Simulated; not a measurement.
`C[Se]CN` + SiH₄ → `C[Se][SiH3]` + CH₃NH₂  (formal exchange of groups at the Se–C bond)

Calculated with an electronic-structure code (gas phase, PBE0-D4/def2-TZVP geometries, no zero-point term in ΔE). CCSD(T)/CBS is the MP2 limit (def2-TZVPP, def2-QZVPP) plus CCSD(T) − MP2 in def2-TZVPP, frozen cores. This one scheme is used for every species. DFT in def2-TZVPP. For Se outer-core shells are correlated without core-valence functions, which leaves a few kJ/mol of doubt a bond. Scalar relativity is left out up to krypton. One conformer a species, not always the lowest.

```tsv
level	ΔE (kJ/mol)	difference from CCSD(T)/CBS
PBE-D4	-77.1	7.2
r2SCAN-D4	-80.8	3.5
PBE0-D4	-83.9	0.4
B2PLYP	-80.6	3.7
PBE	-78.5	5.8
CCSD(T)/def2-TZVPP	-78.4	5.9
HF/def2-QZVPP	-92.1	-7.8
SCS-MP2/def2-QZVPP	-82.8	1.5
HF/CBS(def2)	-92.2	-7.9
CCSD/CBS(def2)	-87.0	-2.7
CCSD(T)/CBS	-84.3	0
```

Largest T1 diagnostic among the species: 0.011.

From PBE to PBE0 (25 % exact exchange), in def2-TZVPP and without D4, ΔE moves by −6.5 kJ/mol. In def2-TZVPP, CCSD(T) changes the Hartree–Fock value by +13.4 kJ/mol (the triples alone add +2.8 kJ/mol) and MP2 changes it by +11.5 kJ/mol.

CCSD(T)/CBS has its own doubt, a few kJ/mol and more with outer-core shells, so smaller differences from it don't rank the levels.

Wall-clock times of runs on species here (5 to 11 atoms): PBE-D4/def2-TZVPP single point (4 runs), 0.6 to 5.5 s each; CCSD(T)/def2-TZVPP single point (4 runs), 1 s to 2.9 min each. They ran on 2 to 4 threads of AMD EPYC 9R45 (where recorded). Some hosts were shared, and the program was a development build.
